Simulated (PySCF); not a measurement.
## Computed spin Hamiltonian

Compound: C6H9ClF (doublet state).
Numbering: `[CH2:1]=[C:2]([CH3:3])[C:4]([F:5])[CH2:6][CH2:7][Cl:8]` (hydrogens: H9, H10 on C1; H11, H12, H13 on C3; H14, H15 on C6; H16, H17 on C7)

Geometry (GFN2-xTB, Å), atoms numbered from 1 in this order:
```xyz
17
C6H9ClF angstrom
C     -1.1719   -1.2343    0.4962
C     -1.0856    0.0473    0.0239
C     -2.3206    0.7677   -0.4459
C      0.1176    0.7391   -0.0350
F      0.0990    1.9909   -0.5577
C      1.4797    0.2678    0.3325
C      2.1290   -0.4598   -0.8499
Cl     3.7354   -1.0883   -0.3930
H     -2.1182   -1.7404    0.5302
H     -0.3162   -1.7773    0.8501
H     -2.1745    1.1542   -1.4529
H     -3.1776    0.1015   -0.4423
H     -2.5298    1.6152    0.2049
H      2.0945    1.1301    0.5993
H      1.4287   -0.4049    1.1891
H      1.5260   -1.3133   -1.1594
H      2.2773    0.2164   -1.6917
```

The hyperfine couplings belong to this conformer and change with its torsions.

Computed with PySCF, UKS B3LYP, pcH-1 on C Cl F H, non-relativistic, mean-field spin-orbit, GIAO. Isolated species at its GFN2-xTB geometry (one conformer only). Couplings are sensitive to structure, and on GFN2-xTB geometries they can be far from those on DFT ones. No stability test was run, so a lower SCF solution isn't excluded. ⟨S²⟩ is 0.775 where a pure state has 0.75.

```json
{
 "g1, g2, g3": "2.00232, 2.00384, 2.00433",
 "g_iso": "2.00350",
 "Form of g": "rhombic: the two nearest values differ by 24 % of g3 − g1",
 "⟨S²⟩": "0.7751 (exact 0.7500)",
 "α and β electrons": "36, 35"
}
```

Hyperfine couplings atom by atom, in 10⁻⁴ cm⁻¹; T1 to T3 are the principal values of the dipolar part (1 × 10⁻⁴ cm⁻¹ = 2.998 MHz):

```csv
atom,isotope,a_iso,of which spin–orbit,T1,T2,T3,Mulliken spin population
C1,13C,16.4,0.0,-15.9,-15.2,31.1,0.64
C2,13C,-15.8,0.0,-9.2,3.8,5.4,-0.25
C3,13C,1.7,0.0,-0.4,0.0,0.4,0.01
C4,13C,23.4,0.0,-19.1,-19.0,38.1,0.61
F5,19F,33.5,0.1,-61.2,-51.5,112.8,0.05
C6,13C,-6.9,0.0,-0.3,-0.1,0.4,-0.05
C7,13C,18.9,0.0,-1.0,-0.8,1.8,0.03
Cl8,35Cl,0.4,0.0,-0.7,-0.6,1.3,0.01
H9,1H,-13.1,0.0,-7.8,0.0,7.8,-0.03
H10,1H,-12.3,0.0,-6.6,-0.4,7.0,-0.03
H11,1H,-4.8,0.0,-0.8,-0.4,1.2,-0.01
H12,1H,-0.7,0.0,-0.7,-0.5,1.1,0.00
H13,1H,-5.9,0.0,-0.8,-0.3,1.1,-0.01
H14,1H,6.6,0.0,-1.1,-1.0,2.1,0.01
H15,1H,7.2,0.0,-1.3,-0.6,1.9,0.01
H16,1H,-0.8,0.0,-1.1,-0.2,1.3,0.00
H17,1H,-0.8,0.0,-1.0,-0.5,1.5,0.00
```

The Mulliken spin populations are largest on C1 (+0.64), C4 (+0.61) and C2 (-0.25). The positive populations add up to 1.37 and the negative ones to -0.37, together 2S = 1. The angles at C1 add up to 360.0°, so it is planar.

Axes: g2 points within 11° of the C4–F5 bond.

Under fast tumbling the dipolar parts average out, and these isotropic splittings remain (the largest six): 1 × 19F (F5, I = 1/2, 2 lines) with 3.58 mT, 1 × 1H (H9, I = 1/2, 2 lines) with 1.40 mT, 1 × 1H (H10, I = 1/2, 2 lines) with 1.31 mT, 2 × 1H (H14/H15, I = 1/2, 3 lines) with 0.74 mT, 3 × 1H (H11/H12/H13, I = 1/2, 4 lines) with 0.41 mT and 2 × 1H (H16/H17, I = 1/2, 3 lines) with 0.09 mT.

Nuclei that the bonding pattern makes equivalent are averaged, as if the motion that swaps them (rotation, inversion, ring flip) were fast. The three 1H nuclei of mean -11.4 MHz run from -17.7 to -2.2 MHz in the frozen geometry.

Main isotope only: 35Cl (natural samples also hold 24 % 37Cl, magnetic too, which adds its own pattern).

The 13C coupling of C4 (70.0 MHz) shows only in satellite lines or after enrichment, since that isotope makes up about 1.07 % of natural carbon.

The PySCF run behind this (17 atoms in its input) took 2.1 min on one thread of Arm Neoverse V1, with a peak memory of 0.97 GiB. The host was shared with other jobs.
